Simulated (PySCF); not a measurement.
CH5BOSe. Atoms are numbered in the order given.

```xyz
9

B     -0.1267     0.9345     0.0000
C      1.1561     1.8530     0.0000
H      1.1549     2.5126    -0.8866
H      1.1549     2.5126     0.8866
H      2.1042     1.2959     0.0000
O     -1.3948     1.4228     0.0000
H     -1.4330     2.3884     0.0000
Se     0.0948    -1.0165     0.0000
H     -1.3486    -1.3217     0.0000
```
Charge 0, spin multiplicity 1.

Geometry: B3LYP-D3(BJ)/def2-SVP. This is a generated structure with no PubChem entry under its InChIKey; it may be hypothetical. Other conformers were not sampled.

The numbers are results of PySCF with PBE/def2-TZVP, not measurements.

ESP charges are fitted to the potential on shells at 1.4 to 2.0 van der Waals radii. Atomic charges (e):

```
atom  meta-Löwdin  Mulliken  ESP fit  Löwdin
----  -----------  --------  -------  ------
B1           0.18       [?]     0.50   -1.05
C2          -0.48     -0.45    -0.87   -0.29
H3           0.13       [?]     0.21    0.15
H4           0.13       [?]     0.21    0.15
H5           0.13       [?]     0.27    0.15
O6          -0.47       [?]    -0.65    0.21
H7           0.35      0.31     0.45    0.21
Se8         -0.06     -0.18    -0.28    0.40
H9           0.08      0.11     0.16    0.07
```

What belongs in the gaps? (Estimate from the structure and the level; the computed values follow.)


- B1, Mulliken: 0.13
- H3, Mulliken: 0.14
- H4, Mulliken: 0.14
- H5, Mulliken: 0.13
- O6, Mulliken: -0.34

Computed Mayer and Wiberg (Löwdin basis) orders of the bonds:
```tsv
bond	Mayer	Wiberg
B1–C2	1.04	1.35
C2–H3	0.94	0.85
C2–H4	0.94	0.85
C2–H5	0.95	0.87
B1–O6	1.40	2.03
O6–H7	0.87	0.94
B1–Se8	1.28	1.83
Se8–H9	0.95	0.97
```
